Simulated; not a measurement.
Species: Si. Configuration: [Ne] 3s2 3p2. All-electron calculation, non-relativistic Kohn-Sham, PBE, spin-polarised, spherical densities, point nucleus; open shells are filled with parallel spins first. Program: a radial shooting solver on a logarithmic mesh with Libxc functionals.

Local quantities along the radius. ELF = 1/(1 + alpha^2) is the electron localisation function; alpha = (tau - tau_W)/tau_unif compares the Pauli kinetic energy density with that of the uniform gas (summed over spins); 4 pi r^2 rho is in e/bohr.

r (bohr)	ELF	alpha	4 pi r^2 rho
0.005913	1.000	0.009146	0.6585
0.007638	1.000	0.009762	1.047
0.009787	1.000	0.01059	1.619
0.01264	1.000	0.01180	2.494
0.01633	1.000	0.01359	3.753
0.02093	1.000	0.01621	5.420
0.02703	1.000	0.02050	7.629
0.03464	0.999	0.02750	10.14
0.04475	0.998	0.04069	12.80
0.05734	0.996	0.06623	14.88
0.07408	0.985	0.1255	15.81
0.09569	0.929	0.2769	15.01
0.1226	0.694	0.6647	12.84
0.1584	0.309	1.496	10.47
0.203	0.210	1.941	9.705
0.2622	0.403	1.216	11.19
0.3387	0.718	0.6260	13.59
0.434	0.847	0.4246	14.22
0.5606	0.863	0.3989	11.68
0.7184	0.757	0.5660	7.303
0.928	0.294	1.551	3.464
1.199	0.080	3.397	1.832
1.536	0.391	1.249	1.766
1.984	0.850	0.4204	1.854
2.543	0.867	0.3916	1.453
3.285	0.755	0.5693	0.7864
4.209	0.490	1.021	0.3039
5.438	0.168	2.224	0.07936
7.024	0.027	6.009	0.01367
9.001	0.002	22.20	0.001440

On this mesh the ELF has minima near r = 0.20, 1.2 bohr, which separate the shells, and maxima near 0.49 (0.87), 2.2 (0.88).

The calculation behind this took 0.18 s (wall time) on one thread (processor not recorded).
